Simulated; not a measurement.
Polarisability of neutral silicon, [Ne] 3s2 3p2, at imaginary frequency. Calculated with a radial shooting solver on a logarithmic mesh with Libxc functionals: non-relativistic Kohn-Sham, LB94 model potential, spin-polarised, spherical densities, point nucleus; open shells are filled with parallel spins first. Response by self-consistent Sternheimer equations with the Hartree and adiabatic LDA kernel.

w (hartree)  alpha1(iw) (bohr^3)
0.00266                    39.91
0.0143                     39.77
0.0360                     39.05
0.0697                     36.92
0.118                      32.64
0.186                      26.32
0.280                      19.11
0.413                      12.48
0.605                      7.378
0.892                      3.996
1.35                       2.004
2.12                      0.9384
3.59                      0.4075
6.94                      0.1505
17.5                     0.03307

Static values: alpha1 = 39.91 bohr^3 (5.914 angstrom^3; uncoupled 59.06). C6 = 321.8, triple-dipole C9 = 9337 atomic units. One-pole (London) frequency 4 C6 / (3 alpha1^2) = 0.269 hartree, against 0.290 for minus the highest occupied eigenvalue. Recommended static value: 37.3 bohr^3 (Schwerdtfeger and Nagle, 2023 table).

Timing: the run behind this took 0.54 s of wall time on one thread (processor not recorded).
